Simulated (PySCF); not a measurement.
C3H13GeNSi

The system: C3H13GeNSi, a small molecule; neutral, singlet. The structure, one conformer, was relaxed in the gas phase by PBE0-D3(BJ)/def2-SVP. No frequency run checks that it is a minimum.

SMILES: [CH3][Ge]([CH3])([CH3])[NH][SiH3]

```csv
atom,x (Å),y (Å),z (Å)
Ge1,0.309,-0.258,0.355
C2,1.892,0.213,-0.683
C3,0.694,-0.276,2.267
N4,-0.984,1.048,0.112
Si5,-1.724,1.543,-1.368
C6,-0.403,-1.973,-0.244
H7,2.293,1.182,-0.353
H8,1.640,0.287,-1.751
H9,2.677,-0.550,-0.567
H10,-0.209,-0.526,2.844
H11,1.064,0.705,2.599
H12,1.464,-1.028,2.494
H13,-1.268,1.522,0.964
H14,-1.151,0.685,-2.452
H15,-3.215,1.374,-1.373
H16,-1.462,2.978,-1.720
H17,0.341,-2.773,-0.117
H18,-1.304,-2.234,0.329
H19,-0.674,-1.921,-1.310
```

Shieldings: GIAO PBE0/pcSseg-1. Shifts are against computed references at the same level: C TMS (σ 184.4 ppm), H TMS (σ 31.27 ppm), Si TMS (σ 352.0 ppm). Core levels by delta-SCF with SCAN, pcX-2 on the ionised atom and pcseg-1 elsewhere, spin-free X2C (2p3/2 is the spin-free 2p value less a third of a first-order spin-orbit splitting); from the vacuum level, for chosen atoms.

Question: Give the shieldings and core levels atom by atom.

Answer: 
```csv
atoms,bonded to,σ (ppm),δ (ppm),core level (eV)
Ge1,3 C + 1 N,1269.5,-,-
C2,1 Ge + 3 H,183.3,1.1,1s 289.87
C3,1 Ge + 3 H,184.6,-0.2,1s 290.06
N4,1 Ge + 1 Si + 1 H,260.0,-,1s 403.47
Si5,1 N + 3 H,409.2,-57.2,2p3/2 106.57
C6,1 Ge + 3 H,183.4,1.0,1s 289.87
H7 H8 H9,1 C,31.03,0.24,-
H10 H11 H12,1 C,31.07,0.20,-
H13,1 N,32.37,-1.10,-
H14 H15 H16,1 Si,26.59,4.68,-
H17 H18 H19,1 C,31.02,0.24,-
```

Values are those of this one static structure, with the three H of a rotating XH3 group averaged; atoms that internal rotation interchanges would show their mean in an NMR spectrum.

Question: By CAM-B3LYP/def2-SVPD (TDDFT singlets, Tamm-Dancoff triplets, ionisation by delta-SCF), where does absorption start, and what does vertical ionisation take?

Answer: The lowest singlet lies at 6.04 eV (f 0.019), the strongest of the first 6 at 7.44 eV (f 0.058), the lowest triplet at 5.71 eV; vertical ionisation takes 8.81 eV.

Shieldings and excitations lack spin-orbit coupling, which matters at and next to atoms heavier than Zn.

Run times: 3 timed runs behind this (inputs of 19 atoms) took 76 s to 3.5 min of wall time each, on one thread of Arm Neoverse N1. Among them: PBE0/pcSseg-1 NMR shielding, 76 s; TDDFT CAM-B3LYP/def2-SVPD, 3.5 min. Each time covers all that its run computed. The hosts were shared, so the times are rough.
